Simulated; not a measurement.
# Telling isomers of C2H6Ga apart by their spectra

These gas-phase data were calculated for one isomer of C2H6Ga at PBE0-D3(BJ)/def2-SVP (harmonic, unscaled wavenumbers; equilibrium rotational constants with average atomic masses):

```
rotational constants            : 17.67, 5.354, 4.217 GHz
all wavenumbers above 1500 cm⁻¹ : 3235, 3172, 3148, 3129, 3053, 1955
```

Candidates:

(1) `[CH2][GaH][CH3]`, a doublet
(2) `[CH3][Ga][CH3]`, a doublet

Question: Which structure fits?

Answer: Candidate (1). The band at 1955 cm⁻¹ lies where the Ga–H stretch is expected; (2) has no mode between 1700 and 2150 cm⁻¹.

The same quantities for all candidates:

|  | rotational constants (GHz) | wavenumbers above 1500 cm⁻¹ | E above the lowest, PBE0-D3(BJ)/def2-SVP (kcal/mol) |
| --- | --- | --- | --- |
| (1) | 17.67, 5.354, 4.217 | 3235, 3172, 3148, 3129, 3053, 1955 | 21.3 |
| (2) | 16.86, 5.086, 4.11 | 3184, 3184, 3143, 3141, 3043, 3041 | 0.0 |

Each candidate is one conformer. Open shells are spin-unrestricted. Programs: an electronic-structure code.

Run times: 4 timed runs behind this (inputs of 9 atoms) took 17 s to 1.7 min of wall time each, on 2 threads of Arm Neoverse V1. Launch command: `dft run input.yaml --threads 2 --pin off --max-ram 4350MiB --events-out events.jsonl --progress --plain --runs-dir runs`. The hosts were shared with other jobs. The program was a development build.
